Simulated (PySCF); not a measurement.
**A parent and its derivatives**

Method: TDDFT CAM-B3LYP/def2-SVPD, vertical, gas phase, core orbitals frozen in the response (PySCF). Geometries: PBE0-D3(BJ)/def2-SVP; one conformer of each isolated species. Triplets are in the Tamm–Dancoff approximation. Relativistic effects are left out although some hold elements past zinc.

Parent: MnO3F, `[O]=[Mn](=[O])(=[O])[F]`, with lowest singlet excitation energy 2.38 eV, HOMO energy -11.99 eV, lowest triplet energy 1.93 eV, mean static polarisability 41.0 au. Its spectrum: 2.38 eV (f 0.001 summed over 2 states); 3.15 eV (f 0.000); 3.27 eV (f 0.005); 3.47 eV (f 0.006 summed over 2 states); 3.77 eV (f 0.000).

**Question.** Give the shifts from the parent for: ligand: F to Br (`[O]=[Mn](=[O])(=[O])[Br]`); ligand: F to OH (`[O]=[Mn](=[O])(=[O])[OH]`); ligand: F to Cl (`[O]=[Mn](=[O])(=[O])[Cl]`).

**Answer.** 

```json
{"change": "ligand: F to Br", "SMILES": "[O]=[Mn](=[O])(=[O])[Br]", "Δ S1 (eV)": "-0.04", "Δ HOMO (eV)": "+1.40", "Δ T1 (eV)": "+0.01", "Δ α (au)": "+23.1"}
{"change": "ligand: F to OH", "SMILES": "[O]=[Mn](=[O])(=[O])[OH]", "Δ S1 (eV)": "-0.05", "Δ HOMO (eV)": "+0.84", "Δ T1 (eV)": "-0.07", "Δ α (au)": "+6.3"}
{"change": "ligand: F to Cl", "SMILES": "[O]=[Mn](=[O])(=[O])[Cl]", "Δ S1 (eV)": "-0.01", "Δ HOMO (eV)": "+0.70", "Δ T1 (eV)": "+0.05", "Δ α (au)": "+15.1"}
```

S1 falls most with ligand: F to Br and ligand: F to OH (-0.05 eV); all changes lower it. S1 is simply the lowest singlet of each species and needn't be the same kind of state throughout.

Lowest levels of each derivative:
- `[O]=[Mn](=[O])(=[O])[Br]`: 2.34 eV (f 0.000 summed over 2 states); 2.50 eV (f 0.000); 2.75 eV (f 0.019)
- `[O]=[Mn](=[O])(=[O])[OH]`: 2.34 eV (f 0.000 summed over 2 states); 2.73 eV (f 0.000); 3.09 eV (f 0.013)
- `[O]=[Mn](=[O])(=[O])[Cl]`: 2.37 eV (f 0.000 summed over 2 states); 2.76 eV (f 0.000); 3.01 eV (f 0.018)

Cost: 4 timed runs behind this (TDDFT CAM-B3LYP/def2-SVPD; inputs of 5 to 6 atoms) took 10 to 26 s of wall time each, on one thread (processor not recorded).
